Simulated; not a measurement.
Question: Charge is removed step by step from the 6p down level of Th2+, starting from [Hg] 5f1 6p(up 3, down 3) 6d1. Calculated with a radial shooting solver on a logarithmic mesh with Libxc functionals: non-relativistic Kohn-Sham, PBE, spin-polarised, spherical densities, point nucleus; open shells are filled with parallel spins first (spin-orbit coupling, left out, can overturn this in heavy ions); relativity is left out, which matters for an element this heavy. At the starting occupation the eigenvalue is -32.107 eV. Estimate the energy to remove one whole electron from this level, the eigenvalue at the end, and how far E(n) bends from a straight line.

Answer: Delta-SCF 37.037 eV; final eigenvalue -42.050 eV; the deviation from the straight line is -1.243 eV at 0.5 electron removed, the largest on the grid computed. Slater's transition state (half an electron removed) gives 37.016 eV. Integrating minus the eigenvalue over the occupation (Janak's theorem) gives 37.037 eV. The mean slope of the eigenvalue, de/dn, is 9.94 eV per electron.

Time and hardware: 5 timed runs behind this took 0.44 to 0.47 s of wall time each (median 0.46 s), on one thread (processor not recorded).
